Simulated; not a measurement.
Reactions of Al₂H₆SSi (`[AlH2][S][AlH][SiH3]`).

Computed with an electronic-structure code on PBE0-D4/def2-TZVP structures; ΔE is electronic, products minus reactants. CCSD(T)/CBS adds triple-zeta CCSD(T) − MP2 to the extrapolated MP2 energy (def2 sets, frozen cores). This one scheme is used for every species, atoms too. DFT in def2-TZVPP. Open shells (•) are unrestricted, without spin–orbit coupling. Spin–orbit coupling would lower the free atoms: a little for Al, S, Si. Bonds to Br, Se are less sure, by a few kJ/mol each and by 10 to 20 or more in all where they break to atoms, as the def2 sets lack core-valence functions. Scalar relativity is left out up to krypton. Each species was taken in one conformer, which may not be the lowest. Close contacts that the SMILES don't draw, and that count in the energies: H···Al 2.01 Å in `[AlH2][S][AlH][SiH3]`.

```json
{"reaction": "`[AlH2][S][AlH][SiH3]` → 2 Al• + 6 H• + S• + Si•", "ωB97X-V (eV)": "28.80", "r2SCAN-D4 (eV)": "28.67", "MP2/CBS(def2) (eV)": "28.47", "CCSD(T)/CBS(def2) (eV)": "28.59"}
{"reaction": "`[AlH2][S][AlH][SiH3]` + HBr → `[SiH3][AlH][Br]` + `[AlH2][SH]`", "ωB97X-V (eV)": "-0.43", "r2SCAN-D4 (eV)": "-0.34", "MP2/CBS(def2) (eV)": "-0.39", "CCSD(T)/CBS(def2) (eV)": "-0.40"}
{"reaction": "`[AlH2][S][AlH][SiH3]` + H₂ → `[AlH2][S][AlH2]` + SiH₄", "ωB97X-V (eV)": "-0.11", "r2SCAN-D4 (eV)": "0.06", "MP2/CBS(def2) (eV)": "-0.07", "CCSD(T)/CBS(def2) (eV)": "-0.06"}
{"reaction": "`[AlH2][S][AlH][SiH3]` + PH₃ → `[SiH3][AlH][PH2]` + `[AlH2][SH]`", "ωB97X-V (eV)": "0.82", "r2SCAN-D4 (eV)": "0.87", "MP2/CBS(def2) (eV)": "0.89", "CCSD(T)/CBS(def2) (eV)": "0.84"}
{"reaction": "`[AlH2][S][AlH][SiH3]` + `N=C1C[SiH2]1` → `[SiH3]/N=C1\\C[SiH2]1` + `[AlH2][S][AlH2]`", "ωB97X-V (eV)": "-0.21", "r2SCAN-D4 (eV)": "-0.12", "MP2/CBS(def2) (eV)": "-0.32", "CCSD(T)/CBS(def2) (eV)": "-0.21"}
{"reaction": "`[AlH2][S][AlH][SiH3]` → `[AlH2][S][AlH2]` + `[SiH2]`", "ωB97X-V (eV)": "2.68", "r2SCAN-D4 (eV)": "2.90", "MP2/CBS(def2) (eV)": "2.73", "CCSD(T)/CBS(def2) (eV)": "2.59"}
{"reaction": "`[AlH2][S][AlH][SiH3]` + HCl → `[SiH3][AlH][Cl]` + `[AlH2][SH]`", "ωB97X-V (eV)": "-0.43", "r2SCAN-D4 (eV)": "-0.34", "MP2/CBS(def2) (eV)": "-0.36", "CCSD(T)/CBS(def2) (eV)": "-0.38"}
{"reaction": "`[AlH2][S][AlH][SiH3]` + H₂Se → `[SiH3][SeH]` + `[AlH2][S][AlH2]`", "ωB97X-V (eV)": "-0.47", "r2SCAN-D4 (eV)": "-0.37", "MP2/CBS(def2) (eV)": "-0.58", "CCSD(T)/CBS(def2) (eV)": "-0.48"}
{"reaction": "`[AlH2][S][AlH][SiH3]` + `[CH2]1[AlH][SiH2]1` → `[SiH3][Al]1[CH2][SiH2]1` + `[AlH2][S][AlH2]`", "ωB97X-V (eV)": "-0.03", "r2SCAN-D4 (eV)": "0.02", "MP2/CBS(def2) (eV)": "-0.03", "CCSD(T)/CBS(def2) (eV)": "-0.03"}
{"reaction": "`[AlH2][S][AlH][SiH3]` + `CF` → `F[CH2][AlH][SiH3]` + `[AlH2][SH]`", "ωB97X-V (eV)": "1.55", "r2SCAN-D4 (eV)": "1.67", "MP2/CBS(def2) (eV)": "1.72", "CCSD(T)/CBS(def2) (eV)": "1.63"}
```

Largest T1 diagnostic: 0.018, for Al•.

Wall-clock times of runs on species here (2 to 12 atoms): PBE0-D4/def2-TZVPP single point (20 runs), 0.05 to 8.5 s each on 2 to 4 threads; r2SCAN-D4/def2-TZVPP single point (20 runs), 0.2 to 13 s each on 2 to 4 threads; wB97X-V/def2-TZVPP single point (20 runs), 0.15 to 20 s each on 2 to 4 threads; PBE0-D4/def2-TZVP relaxation (20 runs), 0.15 s to 2.3 min each on 2 to 4 threads; CCSD(T)/def2-TZVPP single point (20 runs), 0.1 s to 10 min each on 2 to 4 threads; PBE0-D4/def2-TZVP vibrational analysis (19 runs), 0.15 s to 4.4 min each on 2 threads. They ran on various AMD EPYC, Arm Neoverse and Intel Xeon processors (where recorded). Some hosts were shared, so the times are rough. The program was a development build.
